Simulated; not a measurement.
Reaction (formal exchange of groups at the Al–Si bond): `CC[SiH](F)[AlH2]` + `CCCCl` → `C[CH]([AlH2])CCl` + `CC[SiH2]F`

Computed with an electronic-structure code on PBE0-D4/def2-TZVP structures; ΔE is electronic, products minus reactants. CBS: MP2 limit from def2 TZ/QZ plus the TZ coupled-cluster correction, frozen cores. This one scheme is used for every species. DFT in def2-TZVPP. Each species was taken in one conformer, which may not be the lowest.

```csv
level,ΔE (kJ/mol)
PBE-D4,14.8
MP2/CBS(def2),-4.7
```

**Question.** What does CCSD(T)/CBS give? (Best estimate.)

**Answer.** Computed: +4.8 kJ/mol. The listed levels differ from it by 10.0, -9.5 kJ/mol.

Largest T1 diagnostic among the species: 0.011.

In def2-TZVPP, CCSD(T) changes the Hartree–Fock value by −4.9 kJ/mol (the triples alone add −1.4 kJ/mol) and MP2 changes it by −14.4 kJ/mol. The D4 term adds −3.3 kJ/mol with B3LYP and −1.7 kJ/mol with PBE0; it sums over pairs of atoms, weighted by their polarisabilities, and B3LYP, whose exchange is more repulsive, gets the larger term.

B3LYP here is the variant with VWN-RPA as its local correlation; programs differ in this.

CCSD(T)/CBS has its own doubt, a few kJ/mol and more with outer-core shells, so smaller differences from it don't rank the levels.

Wall-clock times of runs on species here (11 to 13 atoms): PBE-D4/def2-TZVPP single point (4 runs), 2.6 to 3.8 s each on 2 to 4 threads; CCSD(T)/def2-TZVPP single point (4 runs), 7.5 s to 7.6 min each on 2 to 4 threads, plus one NVIDIA H100 GPU for one of the runs. They ran on various AMD EPYC and Arm Neoverse processors. The hosts and some GPUs were shared with other jobs. The program was a development build.
